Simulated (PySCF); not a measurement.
**A series of derivatives of gallium hydride (gah3)**

Parent skeleton `[GaH3:1]`; one hydrogen on atom 1 is replaced by X. Hydrogens on one atom are averaged.

- coordinates at the PBE0-D3(BJ)/def2-SVP level
- PBE0/pcSseg-1 with gauge-including orbitals
- program: PySCF 2.14
- no solvent model, one conformer, rapidly exchanging positions averaged, non-relativistic Hamiltonian

Scale: 71Ga (σ = 1710.18 ppm) vs GaH4-; 1H (σ = 31.27 ppm) against TMS (reference shieldings calculated alike).

Parent (X = H): Ga1 579.6, H(Ga1) 6.26 ppm. Effects are Δδ = δ(X) − δ(H), positive for deshielding.

Q: Order these by the shift of H(Ga1), most shielded first.
A. X = Cl
B. X = C2H5
C. X = NMe2
D. X = propynyl
E. X = SSiH3

A: C (-1.18 ppm), D (-0.67 ppm), A (-0.23 ppm), E (-0.10 ppm), B (+0.04 ppm).

Q: Order these by the shift of Ga1, most shielded first.
A. X = NMe2
B. X = propynyl
C. X = Cl
D. X = C2H5
E. X = SSiH3
F. X = isopropenyl

A: A (-181.9 ppm), B (-125.1 ppm), C (-104.7 ppm), E (-46.3 ppm), F (-37.3 ppm), D (+63.4 ppm).

Cost: 8 timed runs behind this (PBE0/pcSseg-1 NMR shielding; inputs of 4 to 12 atoms) took 2.5 to 50 s of wall time each (median 9.3 s), on one thread of various Arm Neoverse and Intel Xeon processors (where recorded). Some hosts were shared with other jobs, which can slow a run.
